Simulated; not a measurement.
## A basis-limit estimate, worked out

An elementary step of CH9BOSi, closed shell (CH₅BO ([BH2][O][CH3]) + SiH₄ → BSiH₅ ([BH2][SiH3]) + CH₄O ([CH3][OH]) (still joined by a long B–O bond); bonds formed: B1–Si7, O2–H6; bonds broken: H6–Si7; bonds weakened to dative contacts: B1–O2). “Start” is the structure reached by relaxing down from the saddle towards the reactants; PBE0-D4/def2-TZVP structures. The saddle:

B1  (-0.778, -0.118, 0.613)
O2  (0.524, 0.644, 1.027)
C3  (0.792, 1.814, 0.274)
H4  (-1.240, -0.717, 1.542)
H5  (-1.504, 0.521, -0.099)
H6  (0.554, -0.356, 0.299)
Si7  (-0.222, -1.732, -0.737)
H8  (1.746, 2.223, 0.609)
H9  (-0.005, 2.545, 0.435)
H10  (0.849, 1.593, -0.798)
H11  (0.653, -2.826, -0.232)
H12  (-1.617, -2.236, -0.833)
H13  (0.250, -1.355, -2.099)
(Å)

Computed with an electronic-structure code (basis: def2-TZVPP and def2-QZVPP); correlated methods freeze the cores.

Energies in eV:

| quantity | saddle | start |
| --- | --- | --- |
| Hartree–Fock, triple zeta (X = 3) | -11743.05629 | -11746.14156 |
| Hartree–Fock, quadruple zeta (X = 4) | -11743.49307 | -11746.59299 |
| MP2 correlation, X = 3 | -19.17476 | -18.12520 |
| MP2 correlation, X = 4 | -20.46258 | -19.39333 |
| CCSD(T) correlation, X = 3 | -21.33046 | -20.36814 |

Question: Work out the barrier at the basis limit: extrapolate Hartree–Fock as E(X) = E∞ + A exp(−7.88 √X) and the MP2 correlation as E(X) = E∞ + B X^−2.97 (the exponents that Neese and Valeev fitted for def2-TZVPP and QZVPP), then add CCSD(T) − MP2 in triple zeta.

Answer: Each step is linear, so take the differences first (saddle − start): Hartree–Fock 3.08527 (X = 3) and 3.09992 (X = 4); MP2 correlation -1.04956 and -1.06925; CCSD(T) correlation -0.96232.
Two points give E∞ = E(4) + w [E(4) − E(3)], with w = 1/(exp(7.88 (2 − √3)) − 1) = 0.1377 for Hartree–Fock and w = 1/((4/3)^2.97 − 1) = 0.7407 for the correlation.
Hartree–Fock: 3.09992 + 0.1377 × 0.01465 = 3.1019 eV.
MP2 correlation: -1.06925 + 0.7407 × (-0.01969) = -1.0838 eV.
CCSD(T) − MP2: -0.96232 − (-1.04956) = 0.0872 eV.
Sum: 3.1019 + (-1.0838) + 0.0872 = 2.1053 eV, or 48.55 kcal/mol. Plain CCSD(T) in triple zeta gives 2.1229 eV, so the larger basis shifts the result by -0.0176 eV.

No T1 diagnostic of these runs exceeds 0.014.

Labels in which every atom is bracketed show which atoms are joined, not bond orders.

For scale, one of the runs: CCSD(T)/def2-TZVPP, 261 basis functions, launched by `dft run in.yaml --threads 4 --pin off --events-out ev --progress --plain --max-ram 9574MiB`. Time: 2 min of wall clock on 4 CPU threads of an Arm Neoverse V1; the host was shared. Peak host memory: 6.2 GiB.
